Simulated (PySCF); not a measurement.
Work out the structure from these simulated measurements.

Formula: C5H9NO.

| Item | Value |
| --- | --- |
| UV, strongest line | among the 6 lowest singlet transitions: S5 at 6.96 eV (178 nm, f = 0.128) [TDDFT PBE0/def2-SVPD] |
| Dipole | 4.31 D [PBE0/def2-SVPD] |
| UV, first state | lowest singlet excitation: 4.72 eV (263 nm, f = 0.003) [TDDFT PBE0/def2-SVPD] |
| Triplet | lowest triplet excitation (Tamm–Dancoff): 4.21 eV [TDA PBE0/def2-SVPD] |
| Polarisability | 73.4 au [PBE0/def2-SVPD] |
| Rotational structure | rotational constants A, B, C: 4.739, 1.611, 1.515 GHz [GFN2-xTB] |
| NMR, other nuclei | isotropic shieldings of nuclei other than C and H, by class: -127 (1 N), -178 (1 O) ppm [GIAO PBE0/pcSseg-1] |
| 13C NMR | chemical shifts (computed TMS as zero) by class: 179.5 (1 C), 164.7 (1 C), 29.6 (1 C), 27.2 (1 C), 24.6 (1 C) ppm [GIAO PBE0/pcSseg-1] |
| 1H NMR | chemical shifts (computed TMS as zero) by class: 2.07 (3 H), 2.01 (3 H), 1.93 (3 H) ppm [GIAO PBE0/pcSseg-1] |

Electronic properties: PySCF, gas phase, density fitting. Levels stand in brackets. Geometry: GFN2-xTB, one conformer, isolated molecule. NMR classes are plain means over equivalent atoms (diastereotopic ones count apart unless rotation or inversion swaps them), as if these changed places fast.

Problem. Propose a structure and show how it fits.

Solution. Numbering: `[CH3:1][C:2](=[O:3])[N:4]=[C:5]([CH3:6])[CH3:7]`. Its formula, C5H9NO, gives 2 degrees of unsaturation: 0 rings and 2 π bonds in the structure found. 5 carbons fall into 5 classes; from least to most shielded: carbonyl carbon [C2] (179.5 ppm), imine carbon [C5] (164.7 ppm), methyl carbon [C7] (29.6 ppm), methyl carbon next to a carbonyl [C1] (27.2 ppm), methyl carbon [C6] (24.6 ppm). Hydrogen classes from least to most shielded: 3 H on a methyl carbon next to a carbonyl, C1 (2.07 ppm, a mean of values up to 1.0 ppm apart in this geometry), 3 H on a methyl carbon, C7 (2.01 ppm), 3 H on a methyl carbon, C6 (1.93 ppm). The other shieldings belong to: -127 ppm, imine nitrogen [N4]; -178 ppm, carbonyl oxygen [O3]. S1 is mainly HOMO→LUMO (weight 0.92); the largest Löwdin shares of the orbital it empties are 0.49 on the carbonyl oxygen, 0.23 on the imine nitrogen, 0.09 on the carbonyl carbon and 0.06 on the methyl carbon next to a carbonyl, of the orbital it fills 0.32 on the imine carbon, 0.29 on the imine nitrogen, 0.06 on the carbonyl oxygen and 0.06 on the carbonyl carbon. The optimised geometry has point group C1 and is an asymmetric top. Structure: `CC(=O)N=C(C)C`. Computed isomers that give other values at the same levels: `C/N=C\CCC=O` (rotational constant A: 6.995 GHz; this holds for the one conformer computed); `C=C(CC)C(N)=O` (13C chemical shifts (computed TMS as zero) by class: 172.4 (1 C), 159.7 (1 C), 121.3 (1 C), 34.5 (1 C), 20.3 (1 C) ppm); `CC/C=C/C(N)=O` (13C chemical shifts (computed TMS as zero) by class: 165.9 (1 C), 159.6 (1 C), 126.4 (1 C), 32.0 (1 C), 16.4 (1 C) ppm). The assignments are read from this structure; whether some other isomer fits the data as well wasn't checked.

The values belong to the conformer `[CH3:1][C:2](=[O:3])[N:4]=[C:5]([CH3:6])[CH3:7]`: C1–C2–N4–C5 110°.

Timing: 5 timed runs behind this (inputs of 16 atoms) took 18 to 77 s of wall time each (median 29 s), on one thread of Arm Neoverse V2 (where recorded). For example: PBE0/pcSseg-1 NMR shielding (3 runs), 18 to 77 s each; TDDFT PBE0/def2-SVPD, 29 s. This isn't a like-for-like benchmark. Some hosts were shared with other jobs.
